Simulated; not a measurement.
Program: an electronic-structure code. Geometries: PBE0-D4/def2-TZVP. ΔE: electronic, gas phase. CCSD(T)/CBS is the MP2 limit (def2-TZVPP, def2-QZVPP) plus CCSD(T) − MP2 in def2-TZVPP, frozen cores. This one scheme is used for every species. DFT in def2-TZVPP. HSE06 is defined as in plane-wave codes. Elements past krypton have def2 core potentials. For In outer-core shells are correlated without core-valence functions, which leaves a few kJ/mol of doubt a bond. One conformer a species, not always the lowest.

`[CH3][In]([SH])[SH]` + CH₃OH → `C[O][In]([SH])[SH]` + CH₄  (ligand exchange at the In–C bond)

CCSD(T)/CBS gives -40.6 kJ/mol.

**Question.** Another level gave -33.2 kJ/mol. Which?
A. r2SCANh-D4/def2-TZVPP
B. HSE06-D4/def2-TZVPP
C. BLYP/def2-TZVPP
D. B97M-V/def2-TZVPP

**Answer.** B. HSE06-D4 -33.2, r2SCANh-D4 -40.8, BLYP -45.0, B97M-V -50.2 kJ/mol.

Largest T1 diagnostic among the species: 0.015.

From r2SCAN to r2SCAN0 (25 % exact exchange), in def2-TZVPP and without D4, ΔE moves by +7.1 kJ/mol. At CCSD(T), def2-SVP lies −10.2 kJ/mol from the extrapolated value and def2-TZVPP +3.3 kJ/mol.

CCSD(T)/CBS has its own doubt, a few kJ/mol and more with outer-core shells, so smaller differences from it don't rank the levels.

Wall times of runs on species here (5 to 10 atoms): CCSD(T)/def2-SVP single point (4 runs), 0.2 to 11 s each; PBE0-D4/def2-TZVP vibrational analysis (4 runs), 1.7 s to 3.9 min each. They ran on 2 to 4 threads of Arm Neoverse V1 or Intel Xeon Platinum 8375C (where recorded). Some hosts were shared with other jobs. The program was a development build.
